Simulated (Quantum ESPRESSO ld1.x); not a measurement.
The numbers below are computed, except where a source is named.
The lawrencium ion Lr12+, 91 electrons, occupied as [Rn] 5f4.75 7s0.25 (fractional occupations, a model configuration). Code: ld1.x of Quantum ESPRESSO 7.5. Model: Dirac Kohn-Sham, Slater X-alpha with alpha = 1, spin-unpolarised, spherical densities, point nucleus; open shells are shared between the two j in proportion to 2j + 1.

Unscreened Slater integrals over Kohn-Sham orbitals (cm^-1). Large and small components are both included. Empty in this configuration: 6f5/2, 6f7/2, 7p1/2, 7p3/2.

integral          value
F0(6f7/2,6f7/2)  113670
F2(6f7/2,6f7/2)   60967
F4(6f7/2,6f7/2)   42202
F6(6f7/2,6f7/2)   32120
F0(6f7/2,7p3/2)  101020
F2(6f7/2,7p3/2)   50629
G2(6f7/2,7p3/2)   31777
G4(6f7/2,7p3/2)   24895
F0(6f7/2,6f5/2)  114220
F2(6f7/2,6f5/2)   61268
F4(6f7/2,6f5/2)   42399
G2(6f7/2,6f5/2)   61211
G4(6f7/2,6f5/2)   42371
G6(6f7/2,6f5/2)   32246
F0(6f7/2,7p1/2)  107240
G4(6f7/2,7p1/2)   33409
F0(6f7/2,7s1/2)  110870
G3(6f7/2,7s1/2)   43299
F0(7p3/2,7p3/2)   93356
F2(7p3/2,7p3/2)   51173
F0(7p3/2,6f5/2)  101350
F2(7p3/2,6f5/2)   50495
G2(7p3/2,6f5/2)   30836
G4(7p3/2,6f5/2)   24306
F0(7p3/2,7p1/2)   97438
G2(7p3/2,7p1/2)   48357
F0(7p3/2,7s1/2)   99664
G1(7p3/2,7s1/2)   54866
F0(6f5/2,6f5/2)  114790
F2(6f5/2,6f5/2)   61596
F4(6f5/2,6f5/2)   42627
F0(6f5/2,7p1/2)  107660
G2(6f5/2,7p1/2)   44102
F0(6f5/2,7s1/2)  111350
G3(6f5/2,7s1/2)   42836
F0(7p1/2,7p1/2)  102590
F0(7p1/2,7s1/2)  105450
G1(7p1/2,7s1/2)   72335
F0(7s1/2,7s1/2)  108720

Timing: the calculation behind this took 0.86 s of wall time on one thread (processor not recorded).
